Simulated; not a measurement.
Reactions of `[NH2][Hf]([NH2])([NH2])[Cl]`.

Isolated molecules relaxed with PBE0-D4/def2-TZVP; ΔE leaves out vibrations. CCSD(T)/CBS adds triple-zeta CCSD(T) − MP2 to the extrapolated MP2 energy (def2 sets, frozen cores). This one scheme is used for every species. DFT in def2-TZVPP. def2 core potentials past Kr. For Hf, Ta outer-core shells are correlated without core-valence functions, which leaves a few kJ/mol of doubt a bond. One conformer a species, not always the lowest.

```tsv
reaction	CCSD(T)/CBS(def2) (kJ/mol)
`[NH2][Hf]([NH2])([NH2])[Cl]` + `F[SiH](Cl)Cl` → `[NH2][Hf]([NH2])([F])[Cl]` + `N[SiH](Cl)Cl`	-34
`[NH2][Hf]([NH2])([NH2])[Cl]` + `[CH3][Ta](=[O])([Cl])[Cl]` → `[CH3][Hf]([NH2])([NH2])[NH2]` + `[O]=[Ta]([Cl])([Cl])[Cl]`	63
`[NH2][Hf]([NH2])([NH2])[Cl]` + `O[Si](O)(F)F` → `[NH2][Hf]([NH2])([F])[Cl]` + `N[Si](O)(O)F`	?
`[NH2][Hf]([NH2])([NH2])[Cl]` + H₂O → `[NH2][Hf]([NH2])([OH])[Cl]` + NH₃	-64
`[NH2][Hf]([NH2])([NH2])[Cl]` + H–F → `[NH2][Hf]([NH2])([NH2])[F]` + HCl	-3
```

(1) Fill in the missing values. (An estimate is asked.)

Largest T1 diagnostic: 0.019, for `[O]=[Ta]([Cl])([Cl])[Cl]`.

Results:

(1) The calculation gave: `[NH2][Hf]([NH2])([NH2])[Cl]` + `O[Si](O)(F)F` → `[NH2][Hf]([NH2])([F])[Cl]` + `N[Si](O)(O)F`: -29.2 kJ/mol.

Wall-clock times of runs on species here: CCSD(T)/def2-TZVPP single point (15 runs), 0.25 s to 19 min each. They ran on 2 to 4 threads of various AMD EPYC, Arm Neoverse and Intel Xeon processors (where recorded), plus one NVIDIA H100 GPU for one of the runs. Some shared hosts and GPUs; development build.
